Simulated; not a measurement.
The numbers below are computed, except where a source is named.
Task: The californium ion Cf3+ is in [Rn] 5f9. Level of theory: non-relativistic Kohn-Sham, PBE, spin-polarised, spherical densities, point nucleus (a radial shooting solver on a logarithmic mesh with Libxc functionals). Open shells are filled with parallel spins first. One electron is removed from 6s, 5f, 5d, 6p in turn, with full relaxation. Which removal costs least, and what does each cost?

Result: 5f 46.992 eV; 6p 53.133 eV; 6s 69.707 eV; 5d 168.12 eV. The 5f electron leaves first.

Run times: 5 timed runs behind this took 0.55 to 0.56 s of wall time each (median 0.55 s), on one thread (processor not recorded).
